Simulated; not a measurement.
Reactions of C2H7BSe, SMILES `B[Se]CC`.

Gas-phase electronic energies from the program, PBE0-D4/def2-TZVP geometries. CCSD(T)/CBS adds triple-zeta CCSD(T) − MP2 to the extrapolated MP2 energy (def2 sets, frozen cores). This one scheme is used for every species. def2 core potentials past Kr. For Ga, Se, Sn outer-core shells are correlated without core-valence functions, which leaves a few kJ/mol of doubt a bond. Scalar relativity is left out up to krypton. One conformer a species, not always the lowest. Close contacts that the SMILES don't draw, and that count in the energies: H···Al 1.94 Å in `B[Se][AlH][CH3]`.

Q: Order these by ΔE at CCSD(T)/CBS, lowest first. (Estimate.)
A. `B[Se]CC` + H₂ → `B[SeH]` + `CC`
B. `B[Se]CC` + `[CH3][SnH2][CH3]` → `[BH2][SnH2][CH3]` + `CC[Se]C`
C. `B[Se]CC` + H₂ → `B[Se]C` + CH₄
D. `B[Se]CC` + `C=C([SiH3])C[SiH3]` → `BC(=C)C[SiH3]` + `CC[Se][SiH3]`
E. `B[Se]CC` + `CF` → `B[Se]CF` + `CC`
F. `B[Se]CC` + `[CH3][AlH2]` → `B[Se][AlH][CH3]` + `CC`
G. `B[Se]CC` + `[SiH3][GaH2]` → `CC[Se][SiH3]` + `[BH2][GaH2]`
H. `B[Se]CC` + `O=COC(F)[SiH3]` → `BC(F)OC=O` + `CC[Se][SiH3]`

A: F (-1.75 eV), C (-0.66 eV), A (-0.56 eV), E (+0.07 eV), D (+0.16 eV), H (+0.30 eV), G (+0.73 eV), B (+1.51 eV).

Largest T1 diagnostic: 0.015, for `O=COC(F)[SiH3]`.

Wall times of runs on species here (2 to 15 atoms): PBE0-D4/def2-TZVP relaxation (20 runs), 0.15 s to 1.9 min each; PBE0-D4/def2-TZVP vibrational analysis (16 runs), 0.15 s to 4.7 min each. They ran on 2 to 4 threads of various Arm Neoverse and Intel Xeon processors (where recorded). Some hosts were shared, and the program was a development build.
